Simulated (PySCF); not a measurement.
## AlAt⁺: from constants to spectrum

UHF-CCSD(T) constants of AlAt⁺, ²Σ⁺ (doublet), unpaired electrons σ ↑ (PySCF, scalar-relativistic core potentials, basis sets Al def2-SVPD, At def2-SVPD with ECP60; masses 26.9815 and 209.9871 u):

- ωe: 325.2 cm⁻¹
- ωexe: 2.57 cm⁻¹
- Be: 0.11091 cm⁻¹
- αe: 0.000749 cm⁻¹
- D (centrifugal): 5.16e-08 cm⁻¹

Q: Give the vibrational terms G(v) and spacings up to v = 6.

A: G(v) = ωe(v+½) − ωexe(v+½)².

```tsv
v	G(v) (cm⁻¹)	G(v) − G(v−1)	Bv (cm⁻¹)
0	162		0.1105
1	482	320	0.1098
2	797	315	0.1090
3	1107	310	0.1083
4	1411	305	0.1075
5	1711	300	0.1068
6	2005	294	0.1060
```

Correlated steps freeze 9 core orbitals. These are scalar-relativistic numbers at best; spin–orbit coupling would shift them, the dissociation energy most. The state is the lowest determinant that a PBE0 search found; another state may lie lower at other levels.
